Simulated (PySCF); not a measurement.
Predicted microwave data (PBE0-D3(BJ)/def2-SVP geometry optimisation, gas phase (PySCF 2.14.0)) for one isomer of C8H18Si:

| Quantity | Value |
| --- | --- |
| Rotational constants | A = 2771, B = 703.8, C = 593.6 MHz |
| Dipole components | \|μa\| = 0.35 D, \|μb\| = 0.58 D, \|μc\| = 0.35 D |
| Inertial defect | -49.00 u·Å² |
| κ | -0.90 |

**Question.** Which structure is it? (One computed conformer of each.)
A. `[CH3:1][CH2:2][CH2:3][C@H:4]1[CH2:5][CH2:6][CH2:7][CH2:8][SiH2:9]1` with C1–C2–C3–C4 -177°, C2–C3–C4–C5 175°, C3–C4–C5–C6 -178°, C4–C5–C6–C7 -67°, C5–C6–C7–C8 65°, C6–C7–C8–Si9 -54°
B. `[CH3:1][CH2:2][C@@H:3]([CH3:4])[C@H:5]1[CH2:6][CH2:7][C@H:8]1[SiH3:9]` with C1–C2–C3–C4 61°, C2–C3–C5–C6 58°, C3–C5–C6–C7 144°, C5–C6–C7–C8 -19°, C6–C7–C8–Si9 -100°, C3–C5–C8–C7 -144°

**Answer.** A. It is CCC[C@H]1CCCC[SiH2]1, an asymmetric top, point group C1. The candidates at the same level (rigid rotor, commonest isotopes):

```tsv
SMILES	A (MHz)	B (MHz)	C (MHz)	μa (D)	μb (D)	μc (D)	Δ (u·Å²)	point group	rotor
CC[C@@H](C)[C@H]1CC[C@H]1[SiH3]	2007	832.1	700.6	0.51	0.70	0.53	-137.85	C1	asymmetric top
CCC[C@H]1CCCC[SiH2]1	2771	703.8	593.6	0.35	0.58	0.35	-49.00	C1	asymmetric top
```

`CC[C@@H](C)[C@H]1CC[C@H]1[SiH3]` has A 28 % too low. No structure here is proved a minimum.

Run times: of two timed runs behind this (PBE0-D3(BJ)/def2-SVP geometry optimisation; inputs of 27 atoms), the shorter took 5.5 min of wall time and the longer 7.3 min, on one thread (processor not recorded).
